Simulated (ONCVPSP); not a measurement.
# What the settings do to the ONCV potential of Am

Base potential:

* Element: Am (Z = 95)
* Generator: ONCVPSP 4.0.1
* Type: optimised norm-conserving Vanderbilt (ONCV)
* Functional: PBE
* Relativity: scalar-relativistic
* Frozen core: [Xe] 4f14 5d10
* Valence charge: 17
* Reference configuration: 5f7 6s2 6p6 7s1 7p1
* Partial waves: 6s+7s: rc 2.30 bohr, ncon 4, nbas 8, qcut 6.4 1/bohr, 2 projectors; 6p+7p: rc 3.35 bohr, ncon 4, nbas 8, qcut 4.7 1/bohr, 2 projectors; d scattering state at 0.23 Ha: rc 2.50 bohr, ncon 3, nbas 7, qcut 4.4 1/bohr, 2 projectors, debl 1.7 Ha; 5f: rc 1.20 bohr, ncon 4, nbas 7, qcut 10 1/bohr, 2 projectors, debl 1.8 Ha
* Local potential: polynomial inside 0.85 bohr (lpopt 5, dvloc0 4 Ha)
* Core correction: polynomial model core, fcfact 0.55

In the d channel the program set the typed energies aside and used 0.050, 1.750 Ha.

All-electron outer shells of the reference configuration (PBE, scalar-relativistic, ld1.x):

```csv
shell,level (eV),outermost node (bohr),outermost maximum (bohr)
5d,-112.73,0.41,0.75
6s,-52.46,0.73,1.26
6p,-24.49,0.83,1.52
7s,-4.86,1.65,3.35
5f,-4.12,0.41,0.96
7p,-1.67,2.13,5.00
```

Cutoffs, loose and tight: the cutoffs (Ha) at which the residual kinetic energy of the hardest occupied pseudo-wave falls to 1 and 0.1 mHa per electron. They do not see the model core or the augmentation charge, which bear on the density cutoff. Test errors are all-electron minus pseudo excitation energies from the reference, over the configurations 5f7 6s2 6p6 7s2 7p0; 5f7 6s2 6p6 7s1 7p0; 5f7 6s2 6p6 7s0 7p0; 5f7 6s2 6p6 7s0 7p1. A dash means not determined; rows that change the core or the reference have their own tests.

A true bound ghost makes a file unfit for plane-wave use even where its test errors are small: the radial tests pick states by their node count and pass the ghost by.

| change | outcome | cutoff, loose | cutoff, tight | bound ghosts | GHOST(+) flags above zero | largest test error (meV) |
| --- | --- | --- | --- | --- | --- | --- |
| base | generated, projector energies reset by the program | 86 Ha | 138 Ha | s, p, d | s | -9.2 |
| f: debl 0.75 | generated, projector energies reset by the program | 86 Ha | 138 Ha | s, p, d | s, f | -9.2 |
| s: qcut 8; p: qcut 5.9; d: qcut 5.5; f: qcut 12.5 | failed: ERROR pspot: first pseudo wave function has node, program will stop | – | – | – | – | – |
| local potential polynomial inside 0.85 bohr (lpopt 5, dvloc0 9 Ha) | generated, projector energies reset by the program | 86 Ha | 138 Ha | s, p | d | -9.2 |
| core correction none | generated, projector energies reset by the program | 86 Ha | 138 Ha | s, p, d | s | -8.6 |
| all radii but the core radius scaled by about 0.81 (s 1.86, p 2.70, d 2.02, f 0.96 bohr); local potential polynomial inside 0.68 bohr (lpopt 5, dvloc0 4 Ha) | failed: ERROR pspot: first pseudo wave function has node, program will stop | – | – | – | – | – |
| functional PW91 | generated, projector energies reset by the program | 87 Ha | 138 Ha | s, p, d | s | -9.6 |
| d: qcut 2.7 | generated, projector energies reset by the program | 86 Ha | 138 Ha | s, p | s, d | -9.2 |

Task: What comes out with this change to the base: f: rc 1.7?

Result: outcome: generated, projector energies reset by the program; cutoff, loose: 40 Ha; cutoff, tight: 45 Ha; bound ghosts: s, p, d; GHOST(+) flags above zero: s, f; largest test error (meV): -9.0.

Task: What comes out with this change to the base: reference 5f6.5 6s2 6p6 6d0.5 7s2; waves 6p: rc 3.35 bohr, ncon 4, nbas 8, qcut 4.7 1/bohr, 2 projectors, debl 2.7 Ha; 6d: rc 2.50 bohr, ncon 3, nbas 7, qcut 4.4 1/bohr, 2 projectors, debl 1.7 Ha?

Result: outcome: generated, projector energies reset by the program; cutoff, loose: 91 Ha; cutoff, tight: 138 Ha; bound ghosts: s, p, d; GHOST(+) flags above zero: s; largest test error (meV): -31.

Cost: 10 timed runs behind this (2 unconverged or failed) lasted 0.39 to 10 s of wall time each (median 8.9 s), on one thread (processor not recorded).
